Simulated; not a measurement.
The gradient vanishes at this geometry of PH4.

```xyz
5

P      0.0000     0.0000     0.0000
H      1.4471     0.0000     0.0000
H      0.0000     1.4471     0.0000
H     -1.4471     0.0000     0.0000
H      0.0000    -1.4471     0.0000
```
Charge 0, spin multiplicity 2.

Problem. Is this stationary point a minimum or a saddle point for CAM-B3LYP/def2-TZVP, unrestricted? Give the evidence from the Hessian.

Solution. First-order saddle, 2374i cm⁻¹. Modes (cm⁻¹): 2374i, 457, 1338, 1338, 1644, 2003 (the lowest ones). The lowest imaginary mode moves mainly H2, H3, H4, H5. Stepping along it and relaxing lowers the energy by 1.01 eV: the bonds are kept, in a shape that is four-coordinate with largest angles of 145° and 145° (that point against this one: sorted bond angles differing by up to 35°), and the point group is then D2d (first-order saddle, 1098i cm⁻¹). Further pushes lead 0.57 eV lower still, to a minimum (same bonds, four-coordinate with largest angles of 171° and 100°; C2v). At the final point <S²> = 0.76.
